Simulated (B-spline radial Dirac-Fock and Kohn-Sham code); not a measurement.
Calculated with a radial finite-basis atomic code, using Dirac-Fock energy differences between relaxed states, corrected for Breit and QED terms. The model has no electron correlation.

Q: Identify the element and charge state from the binding energies below (tabulated ground configuration; the least bound level is included).

```
level  binding energy (eV)
    K              71266.1
   L1              15423.1
   L2              14904.8
   L3              13627.5
   M1               5947.4
   M2               5733.9
 M4,5               5115.3
```

A: Ta⁵⁴⁺: Z = 73 with 19 electrons, [Ar] 3d1. The hydrogen-like estimate √(E/Ry) = 72.4 for the K level lies 0.6 below Z (screening lowers it, relativity raises it); the outermost level, at 5115.3 eV, points to the charge.

Q: Identify the element and charge state from the binding energies below (tabulated ground configuration; the least bound level is included).

```tsv
level	binding energy (eV)
3s	7493.2
3d3/2	5456.2
3d5/2	5249.6
4p1/2	2721.1
4p3/2	2425.3
4d5/2	2088.6
4f	1722.7
```

A: Am³⁸⁺: Z = 95 with 57 electrons, [Kr] 4d10 4f11.

Q: An atom or ion in its tabulated ground configuration has these computed binding energies (the last is its least bound level). Which is it?

| level | binding energy (eV) |
| --- | --- |
| K | 83051.5 |
| L1 | 18399.5 |
| L2 | 17827.3 |
| L3 | 16086.7 |
| M1 | 7201.5 |
| M2 | 6967.6 |
| M3 | 6517.4 |

A: Pt⁶⁰⁺: Z = 78 with 18 electrons, [Ne] 3s2 3p6. The hydrogen-like estimate √(E/Ry) = 78.1 for the K level lies 0.1 above Z (screening lowers it, relativity raises it); the outermost level, at 6517.4 eV, points to the charge.
